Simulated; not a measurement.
One elementary step

Start structure (CH5Cl2Si (charge -1), closed shell), relaxed at PBE0-D4/def2-TZVPD:

Cl1  (-1.745, -1.765, 0.446)
C2  (-0.540, -0.434, 0.735)
Si3  (0.338, 0.202, -0.829)
Cl4  (1.412, 1.714, 1.165)
H5  (-1.080, 0.375, 1.221)
H6  (0.186, -0.820, 1.446)
H7  (-0.041, 1.557, -1.304)
H8  (1.771, -0.156, -0.982)
H9  (-0.300, -0.674, -1.898)
(Å)

The step: [CH₅ClSi ([SiH3][CH2][Cl]) + Cl]⁻ → [CH₅ClSi ([SiH3][CH2][Cl]) + Cl]⁻; bonds formed: C2–Cl4; bonds broken: Cl1–C2. Computed with an electronic-structure code (basis: def2-TZVPPD and def2-QZVPPD); correlated methods freeze the cores. Extrapolation: Hartree–Fock as exp(−7.88 √X), correlation as X^−2.97. Energies below are by CCSD(T) at an estimated basis limit (MP2 extrapolated from triple and quadruple zeta, plus CCSD(T) − MP2 in triple zeta).

**Question.** What are the electronic barrier and the energy of the step, from the start structure to the end structure? (To be estimated.)

**Answer.** Computed: Barrier 60.1 kJ/mol; step energy 0.0 kJ/mol (both ends alike: a degenerate step); reverse barrier, their difference, 60.1 kJ/mol. Barrier and step energy count from the start structure, the reverse barrier from the end structure.

The saddle point: One imaginary mode of 402i cm⁻¹.
| pair | start (Å) | saddle (Å) | end (Å) |
| --- | --- | --- | --- |
| C2–Cl4 | 2.93 | 2.37 | 1.82 |
| Cl1–C2 | 1.82 | 2.27 | 2.93 |

Zero-point energy (harmonic, PBE0-D4): ZPE is 140.9 kJ/mol at the start and 137.8 kJ/mol at the saddle, so the barrier goes from 60.1 to 57.0 kJ/mol.

First-order rate constant out of the start structure at 898 K by transition-state theory, with harmonic vibrational free energies alone and no tunnelling: ΔA‡ = 61.9 kJ/mol, so k = (kB T/h) exp(−ΔA‡/kB T) ≈ 10^10 s⁻¹ (an order of magnitude at best: rotation, the number of equivalent paths and anharmonicity are left out).

T1 diagnostic: at most 0.017.

Labels in which every atom is bracketed show which atoms are joined, not bond orders.

For scale, one of the runs: CCSD(T)/def2-TZVPPD, 272 basis functions, launched by `dft run in.yaml --threads 8 --pin off --events-out ev --progress --plain --max-ram 19148MiB`. The run took 26 s on 8 CPU threads of an AMD EPYC 9R45 (shared host), with 6.6 GiB of host memory at its peak.
